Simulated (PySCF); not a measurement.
A side-by-side comparison of computed properties.

First species: 3,3-dimethylpentan-1-ol, C7H16O.
Atom-mapped SMILES: `[CH3:1][CH2:2][C:3]([CH3:4])([CH3:5])[CH2:6][CH2:7][OH:8]` (hydrogens: H9, H10, H11 on C1; H12, H13 on C2; H14, H15, H16 on C4; H17, H18, H19 on C5; H20, H21 on C6; H22, H23 on C7; H24 on O8)

Geometry (GFN2-xTB, Å), atoms numbered from 1 in this order:
```xyz
24
C7H16O angstrom
C     -0.636    2.030    0.913
C     -0.895    1.109   -0.275
C     -0.519   -0.369   -0.067
C     -0.807   -1.123   -1.371
C     -1.386   -0.986    1.038
C      0.955   -0.550    0.335
C      1.989    0.046   -0.622
O      3.306   -0.139   -0.152
H     -0.958    3.040    0.668
H     -1.189    1.705    1.791
H      0.421    2.066    1.162
H     -0.349    1.491   -1.141
H     -1.958    1.151   -0.523
H     -0.288   -0.670   -2.212
H     -1.873   -1.104   -1.586
H     -0.496   -2.163   -1.291
H     -2.441   -0.830    0.825
H     -1.160   -0.548    2.006
H     -1.207   -2.057    1.103
H      1.118   -0.109    1.321
H      1.153   -1.623    0.426
H      1.884   -0.393   -1.624
H      1.870    1.128   -0.703
H      3.454   -1.081   -0.014
```

Second species: ethyl tert-amyl ether, C₇H₁₆O.
Numbering: `[CH3:1][CH2:2][O:3][C:4]([CH3:5])([CH3:6])[CH2:7][CH3:8]` (hydrogens: H9, H10, H11 on C1; H12, H13 on C2; H14, H15, H16 on C5; H17, H18, H19 on C6; H20, H21 on C7; H22, H23, H24 on C8)

Levels: PBE0/pcSseg-1 for dipole moment, HOMO energy, LUMO energy and HOMO–LUMO gap; GFN2-xTB for rotational constant A and rotational constant C. Geometries: GFN2-xTB. Each structure is a single optimised conformer of the isolated species, non-relativistic unless stated. Electronic properties by PySCF.

Dipoles, sizes and rotational constants follow the conformer. The torsions of the flexible species, by atom-mapped SMILES:
- `[CH3:1][CH2:2][C:3]([CH3:4])([CH3:5])[CH2:6][CH2:7][OH:8]`: C1–C2–C3–C4 -178°, C2–C3–C6–C7 -56°, C3–C6–C7–O8 178°, H–O8–C7–C6 57°
- `[CH3:1][CH2:2][O:3][C:4]([CH3:5])([CH3:6])[CH2:7][CH3:8]`: C1–C2–O3–C4 -175°, C2–O3–C4–C5 -174°, O3–C4–C7–C8 52°

| property | column X | column Y |
| --- | --- | --- |
| dipole moment | 1.69 D | 1.16 D |
| HOMO energy | -7.56 eV | -7.17 eV |
| LUMO energy | 1.27 eV | 1.39 eV |
| HOMO–LUMO gap | 8.83 eV | 8.56 eV |
| rotational constant A | 2.432 GHz | 2.433 GHz |
| rotational constant C | 1.097 GHz | 1.198 GHz |

Problem. Which column belongs to which species?

Solution. Column X is the first species and column Y the second. The first has 24 atoms and 66 electrons, the second 24 and 66.

Problem. How does each property change from the first species to the second?

Solution. dipole moment -0.53 D; HOMO energy +0.39 eV; LUMO energy +0.12 eV; HOMO–LUMO gap -0.27 eV; rotational constant A +0.001 GHz; rotational constant C +0.101 GHz.

On the first: A dipole of 1.69 D is allowed in C1, and pure rotational transitions are dipole-allowed. In atomic units the dipole is 0.66 e·bohr (1 au = 2.5417 D).

On the second: The dipole matches unit charges of opposite sign 0.24 Å apart (1 e·Å = 4.8032 D).

Of two timed runs behind this (PBE0/pcSseg-1 NMR shielding; inputs of 24 atoms), the shorter took 45 s of wall time and the longer 54 s, on one thread of Intel Xeon Platinum 8488C (where recorded). Some hosts were shared, so the times are rough.
